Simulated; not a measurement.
All-electron atom: the zinc ion Zn+ in [Ar] 3d10 4s0.5 4p0.5 (fractional occupations, a model configuration).

Method: Dirac Kohn-Sham, PBEsol, spin-unpolarised, spherical densities, point nucleus; open shells fill j = l - 1/2 first; computed with a radial shooting solver on a logarithmic mesh with Libxc functionals.

Energy parts (Ry):
total: -3588.37569
kinetic: 3654.68228
electron-nucleus: -8638.46611
Hartree: 1535.18437
exchange-correlation: -139.77624

Orbitals (lengths in bohr, moments of r in powers of bohr; <r^-3> diverges for s and p1/2; r(max) is where P^2 peaks):
[
 {"orbital": "1s1/2", "occ.": "2", "eigenvalue (Ry)": "-700.0965", "r(max)": "0.03293", "<r^-3>": "-", "<r^4>": "0.00002989", "<1/r>": "30.21", "small-component weight": "1.17e-02"},
 {"orbital": "2s1/2", "occ.": "2", "eigenvalue (Ry)": "-85.78850", "r(max)": "0.1895", "<r^-3>": "-", "<r^4>": "0.006342", "<1/r>": "6.616", "small-component weight": "2.23e-03"},
 {"orbital": "2p1/2", "occ.": "2", "eigenvalue (Ry)": "-75.66438", "r(max)": "0.1502", "<r^-3>": "-", "<r^4>": "0.004521", "<1/r>": "6.575", "small-component weight": "2.22e-03"},
 {"orbital": "2p3/2", "occ.": "4", "eigenvalue (Ry)": "-73.91200", "r(max)": "0.1530", "<r^-3>": "768.7", "<r^4>": "0.004789", "<1/r>": "6.418", "small-component weight": "2.18e-03"},
 {"orbital": "3s1/2", "occ.": "2", "eigenvalue (Ry)": "-10.25031", "r(max)": "0.5887", "<r^-3>": "-", "<r^4>": "0.4725", "<1/r>": "2.094", "small-component weight": "4.97e-04"},
 {"orbital": "3p1/2", "occ.": "2", "eigenvalue (Ry)": "-7.04750", "r(max)": "0.5872", "<r^-3>": "-", "<r^4>": "0.6197", "<1/r>": "1.961", "small-component weight": "4.49e-04"},
 {"orbital": "3p3/2", "occ.": "4", "eigenvalue (Ry)": "-6.82253", "r(max)": "0.5954", "<r^-3>": "99.38", "<r^4>": "0.6595", "<1/r>": "1.923", "small-component weight": "4.38e-04"},
 {"orbital": "3d3/2", "occ.": "4", "eigenvalue (Ry)": "-1.53491", "r(max)": "0.5642", "<r^-3>": "9.731", "<r^4>": "3.149", "<1/r>": "1.528", "small-component weight": "2.99e-04"},
 {"orbital": "3d5/2", "occ.": "6", "eigenvalue (Ry)": "-1.50843", "r(max)": "0.5673", "<r^-3>": "9.466", "<r^4>": "3.271", "<1/r>": "1.517", "small-component weight": "2.95e-04"},
 {"orbital": "4s1/2", "occ.": "0.5", "eigenvalue (Ry)": "-1.06846", "r(max)": "1.971", "<r^-3>": "-", "<r^4>": "69.80", "<1/r>": "0.5472", "small-component weight": "4.89e-05"},
 {"orbital": "4p1/2", "occ.": "0.5", "eigenvalue (Ry)": "-0.60774", "r(max)": "2.492", "<r^-3>": "-", "<r^4>": "210.1", "<1/r>": "0.4168", "small-component weight": "2.88e-05"},
 {"orbital": "4p3/2", "occ.": "0", "eigenvalue (Ry)": "-0.59815", "r(max)": "2.528", "<r^-3>": "4.280", "<r^4>": "220.4", "<1/r>": "0.4109", "small-component weight": "2.82e-05"}
]

The highest occupied level is 4p1/2 at -8.269 eV. The density falls to 0.001 e/bohr^3 at r = 3.79 bohr.

Run on one thread of a shared host, so times are rough (Arm Neoverse V2): 0.12 s of CPU time, 0.12 s wall, 16 iterations on 2546 mesh points.
